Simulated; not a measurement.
Polarisability of the bohrium ion Bh3+, [Rn] 5f14 6d4, at imaginary frequency. Method: scalar-relativistic Kohn-Sham, LDA (Slater exchange, VWN5 correlation), spin-polarised, spherical densities, finite nucleus; open shells are filled with parallel spins first (spin-orbit coupling, left out, can overturn this in heavy ions); Fermi nuclear charge, rms radius 5.97 fm (estimated from 0.836 A^(1/3) + 0.57 fm); computed with a radial shooting solver on a logarithmic mesh with Libxc functionals. Response by self-consistent Sternheimer equations with the Hartree and adiabatic LDA kernel, the relativistic mass of each level held fixed and spin-orbit coupling left out.

| w (hartree) | alpha1(iw) (bohr^3) |
|---|---|
| 0.00266 | 10.62 |
| 0.0143 | 10.61 |
| 0.0360 | 10.58 |
| 0.0697 | 10.48 |
| 0.118 | 10.24 |
| 0.186 | 9.751 |
| 0.280 | 8.946 |
| 0.413 | 7.821 |
| 0.605 | 6.472 |
| 0.892 | 5.023 |
| 1.35 | 3.592 |
| 2.12 | 2.297 |
| 3.59 | 1.251 |
| 6.94 | 0.5191 |
| 17.5 | 0.1220 |

Static values: alpha1 = 10.62 bohr^3 (1.574 angstrom^3; uncoupled 16.66). C6 = 75.15, triple-dipole C9 = 523.9 atomic units. One-pole (London) frequency 4 C6 / (3 alpha1^2) = 0.888 hartree, against 1.183 for minus the highest occupied eigenvalue.

Timing: the calculation behind this took 2.5 s on one thread (processor not recorded).
